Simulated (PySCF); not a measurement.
Intended: BF, charge +1, doublet, geometry from GFN2-xTB (the spin is typed, not shown lowest), PBE0/aug-cc-pVDZ, IEF-PCM(water) run with PySCF.

PySCF was given this input:
```python
from pyscf import gto, scf, dft, solvent

mol = gto.Mole()
mol.atom = '''
    B    -0.00000000   -0.00000000   -0.77004203
    F     0.00000000    0.00000000    0.42780113
'''
mol.basis = 'aug-cc-pvdz'
mol.charge = 1
mol.spin = 1
mol.verbose = 4
mol.build()

mf = dft.UKS(mol)
mf.xc = 'pbe0'
mf = mf.PCM()
mf.with_solvent.method = 'IEFPCM-SMD'
mf.with_solvent.eps = 78.3553
mf.kernel()
```

The log (banner, timings and long lists left out):

```
DIIS = <class 'pyscf.scf.diis.CDIIS'>
diis_start_cycle = 1
diis_space = 8
diis_damp = 0
SCF conv_tol = 1e-09
SCF conv_tol_grad = None
SCF max_cycles = 50
direct_scf = True
direct_scf_tol = 1e-13
number electrons alpha = 7  beta = 6
XC library pyscf.dft.libxc version 7.1.2
    S. Lehtola, C. Steigemann, M. J. T. Oliveira, and M. A. L. Marques,  SoftwareX 7, 1–5 (2018)
XC functionals = pbe0
    C. Adamo and V. Barone,  J. Chem. Phys. 110, 6158 (1999)
    M. Ernzerhof and G. E. Scuseria,  J. Chem. Phys. 110, 5029 (1999)
radial grids:
    Treutler-Ahlrichs [JCP 102, 346 (1995); DOI:10.1063/1.469408] (M4) radial grids

becke partition: Becke, JCP 88, 2547 (1988); DOI:10.1063/1.454033
pruning grids: <function nwchem_prune>
grids dens level: 3
symmetrized grids: False
atomic radii adjust function: <function treutler_atomic_radii_adjust>
small_rho_cutoff = 0
******** <class 'pyscf.solvent.pcm.PCM'> (In testing) ********

WARN: PCM is an experimental feature. It is still in testing.
Features and APIs may be changed in the future.

lebedev_order = 29 (302 grids per sphere)
eps = 78.3553
frozen = False
Set gradient conv threshold to 3.16228e-05
tot grids = 28312
Traceback (most recent call last):
  File "input.py", line 19, in <module>
  File "<string>", line 2, in kernel
  File "site-packages/pyscf/scf/hf.py", line 2099, in scf
  File "site-packages/pyscf/scf/hf.py", line 132, in kernel
  File "site-packages/pyscf/solvent/_attach_solvent.py", line 88, in get_veff
  File "site-packages/pyscf/solvent/ddcosmo.py", line 764, in kernel
  File "site-packages/pyscf/solvent/pcm.py", line 470, in _get_vind
  File "site-packages/pyscf/solvent/pcm.py", line 445, in build
RuntimeError: Unknown implicit solvent model: IEFPCM-SMD
```

### Question
Diagnose this run.

### Answer
The model's name is misspelt. The program stops before any SCF cycle: `RuntimeError: Unknown implicit solvent model: IEFPCM-SMD`. Mend: 'IEF-PCM'.
```diff
 mf = mf.PCM()
-mf.with_solvent.method = 'IEFPCM-SMD'
+mf.with_solvent.method = 'IEF-PCM'
 mf.with_solvent.eps = 78.3553
```
The mended run converges to -124.24455 Eh.
